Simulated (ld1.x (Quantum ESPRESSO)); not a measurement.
## gallium: ultrasoft pseudisation with LDA (PZ), scalar-relativistic reference atom.

- Element: gallium
- Generator: ld1.x (Quantum ESPRESSO) 7.5
- Type: ultrasoft
- Functional: LDA (PZ)
- Relativity: scalar-relativistic
- Frozen core: [Ar] 3d10
- Valence charge: 3
- Reference configuration: 4s1 4p0 (charge +2)
- Partial waves: 4s (bound): rcut 0.90, rcutus 1.25 bohr; 4s channel at 0.1 Ry: rcut 0.90, rcutus 1.25 bohr; 4p (bound, empty): rcut 1.80, rcutus 2.00 bohr; 4p channel at -0.8 Ry: rcut 1.80, rcutus 2.00 bohr; 4d channel at 0.25 Ry: rcut 1.90, rcutus 2.10 bohr
- Local potential: all-electron potential smoothed inside 1.35 bohr (lloc = -1)
- Core correction: a·sin(br)/r model core inside 1.05 bohr
- Augmentation charge: PSQ, radius 0.65 bohr

All-electron outer shells of the reference configuration (LDA (PZ), scalar-relativistic, ld1.x):

| shell | level (eV) | outermost node (bohr) | outermost maximum (bohr) |
| --- | --- | --- | --- |
| 4s | -26.48 | 0.80 | 1.78 |
| 4p | -18.04 | 0.86 | 2.10 |

Task: Is a potential produced?

Result: No. ld1.x (Quantum ESPRESSO) 7.5 stopped with "run_pseudo: Errors in PS-KS equation": the pseudo-atom solver did not find the valence states with the expected number of nodes, which is the usual sign of a ghost state. Before that it printed "Warning: n=1, l=0 expected 0 nodes, found 1".

Cost: the run behind this lasted 1.1 s of wall time on one thread (processor not recorded).
